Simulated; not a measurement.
Series: cubic cages (RSiO1.5)8. Isolated molecules, 0 K electronic values unless said otherwise. Each species was relaxed from one start; no search for lower structures was made at this level. Multiplicities of some members were assumed.

The HOMO from two functionals at the same geometries (PBE-D3(BJ)/def2-SVP), both: PBE-D3(BJ)/def2-SVP and PBE0-D3(BJ)/def2-SVP.

```csv
species,PBE-D3(BJ)/def2-SVP (eV),PBE0-D3(BJ)/def2-SVP (eV)
R = Cl ((ClSiO1.5)8 cube),-8.01,-9.64
R = OH,-7.17,-9.05
R = CH3 ((CH3SiO1.5)8 cube),-6.46,-8.22
R = C2H5 ((C2H5SiO1.5)8 cube),-6.52,-8.27
R = OCH3 ((OCH3SiO1.5)8 cube),-6.66,-8.34
R = NH2 ((NH2SiO1.5)8 cube),-5.53,-7.17
```

Over these rows, drawn at random from the members with no instability flagged (it was tested for open shells, ions and some series alone), PBE minus PBE0-D3(BJ): mean +1.72 eV, from +1.63 eV to +1.88 eV.
